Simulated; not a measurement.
The lawrencium ion Lr+, configuration [Rn] 5f14 7s2 (the NIST ground configuration). Calculated with a radial shooting solver on a logarithmic mesh with Libxc functionals: Dirac Kohn-Sham, LDA (Slater exchange, Perdew-Wang correlation), spin-unpolarised, spherical densities, point nucleus.

Radial electron density D(r) = 4 pi r^2 rho(r):

r (bohr),D(r) (e/bohr)
0.0006673,28.27
0.0007831,34.08
0.000919,40.90
0.001078,48.84
0.001255,57.51
0.001473,67.85
0.001729,79.42
0.002013,91.45
0.002362,105.0
0.002772,119.1
0.003253,133.1
0.003787,145.6
0.004444,157.2
0.005215,166.2
0.006071,171.3
0.007124,172.7
0.00836,169.8
0.009811,163.6
0.01142,156.3
0.0134,149.8
0.01573,147.9
0.01831,152.6
0.02149,164.7
0.02522,181.6
0.02959,197.3
0.03445,204.7
0.04043,200.5
0.04744,186.2
0.05523,172.0
0.06481,168.1
0.07606,180.0
0.08925,198.2
0.1039,203.9
0.1219,186.7
0.1431,155.9
0.1666,136.7
0.1955,140.3
0.2294,153.4
0.2692,148.5
0.3134,119.7
0.3678,82.76
0.4316,61.26
0.5024,57.01
0.5896,56.51
0.6919,50.53
0.812,40.16
0.9453,30.49
1.109,22.28
1.302,15.63
1.515,10.39
1.778,6.202
2.087,3.514
2.449,2.048
2.851,1.319
3.346,0.8486
3.926,0.4975
4.571,0.2518
5.364,0.09629
6.295,0.02733
7.387,0.005515
8.6,0.0008434

D(r) has 5 maxima, at r = 0.00690, 0.0353, 0.101, 0.243, 0.544 bohr, and minima at 0.0152, 0.0623, 0.175, 0.506 bohr, inside which lie 2.14, 10.72, 30.24, 64.42 electrons.

The run behind this took 0.21 s (wall time) on one thread (processor not recorded).
